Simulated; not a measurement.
No XXI, configuration [Hg] 5f2.

Method: non-relativistic Kohn-Sham, LB94 model potential, spin-polarised, spherical densities, point nucleus; open shells are filled with parallel spins first (spin-orbit coupling, left out, can overturn this in heavy ions); relativity is left out, which matters for an element this heavy; computed with a radial shooting solver on a logarithmic mesh with Libxc functionals.

Energy parts (hartree):
| part | energy |
|---|---|
| kinetic | 32702.8451 |
| electron-nucleus | -76150.2324 |
| Hartree | 11285.1731 |
(The LB94 potential has no energy functional, so no total or exchange-correlation energy is given.)

Orbitals (lengths in bohr, moments of r in powers of bohr; r(max) is where P^2 peaks; r(90%) holds 90 % of the orbital's charge):
| orbital | occ. | eigenvalue (hartree) | r(max) | r(90%) | <r^4> |
|---|---|---|---|---|---|
| 1s down | 1 | -4600.915 | 0.009840 | 0.0263 | 2.154e-07 |
| 1s up | 1 | -4600.915 | 0.009840 | 0.0263 | 2.154e-07 |
| 2s down | 1 | -829.8244 | 0.05306 | 0.0944 | 0.00003312 |
| 2s up | 1 | -829.8231 | 0.05306 | 0.0944 | 0.00003312 |
| 2p down | 3 | -806.5119 | 0.04100 | 0.0837 | 0.00002038 |
| 2p up | 3 | -806.5108 | 0.04100 | 0.0837 | 0.00002038 |
| 3s up | 1 | -229.4607 | 0.1424 | 0.221 | 0.001027 |
| 3s down | 1 | -229.4473 | 0.1424 | 0.221 | 0.001027 |
| 3p up | 3 | -217.7197 | 0.1332 | 0.214 | 0.0008806 |
| 3p down | 3 | -217.7084 | 0.1332 | 0.214 | 0.0008805 |
| 3d up | 5 | -195.6886 | 0.1033 | 0.191 | 0.0005492 |
| 3d down | 5 | -195.6825 | 0.1033 | 0.191 | 0.0005491 |
| 4s up | 1 | -73.62048 | 0.3065 | 0.452 | 0.01824 |
| 4s down | 1 | -73.61817 | 0.3066 | 0.452 | 0.01825 |
| 4p up | 3 | -67.97014 | 0.3023 | 0.453 | 0.01829 |
| 4p down | 3 | -67.96683 | 0.3023 | 0.453 | 0.01830 |
| 4d up | 5 | -57.36937 | 0.2883 | 0.452 | 0.01785 |
| 4d down | 5 | -57.36309 | 0.2884 | 0.452 | 0.01786 |
| 4f up | 7 | -42.56942 | 0.2386 | 0.438 | 0.01541 |
| 4f down | 7 | -42.55697 | 0.2386 | 0.438 | 0.01542 |
| 5s up | 1 | -28.68393 | 0.6048 | 0.869 | 0.2537 |
| 5s down | 1 | -28.65395 | 0.6045 | 0.869 | 0.2529 |
| 5p up | 3 | -26.27859 | 0.6160 | 0.896 | 0.2841 |
| 5p down | 3 | -26.24650 | 0.6157 | 0.895 | 0.2832 |
| 5d up | 5 | -21.92764 | 0.6400 | 0.956 | 0.3632 |
| 5d down | 5 | -21.89162 | 0.6395 | 0.955 | 0.3617 |
| 5f up | 2 | -16.39021 | 0.6855 | 1.08 | 0.5748 |
| 5f down | 0 | -16.34906 | 0.6845 | 1.08 | 0.5720 |
| 6s up | 1 | -14.88857 | 1.112 | 1.52 | 2.443 |
| 6s down | 1 | -14.83773 | 1.112 | 1.52 | 2.451 |

The highest occupied level is 6s down at -403.76 eV. The configuration is held as typed, so some empty levels lie below it. For comparison, the ionisation energy in NIST's Atomic Spectra Database is 448 eV (theoretical). In exact Kohn-Sham theory the highest level is minus the ionisation energy, but local and semilocal functionals leave it too shallow, through self-interaction and a potential that decays too fast; potentials with the right tail come closer. The density falls to 0.001 e/bohr^3 at r = 2.06 bohr. Spin moment in Bohr magnetons: 2. Summed over all electrons, <r^2> = 16.35 bohr^2, which gives a Langevin (diamagnetic) susceptibility term of -13 x 10^-6 cm^3/mol.

Time and hardware: the run behind this took 0.26 s on one thread (processor not recorded).
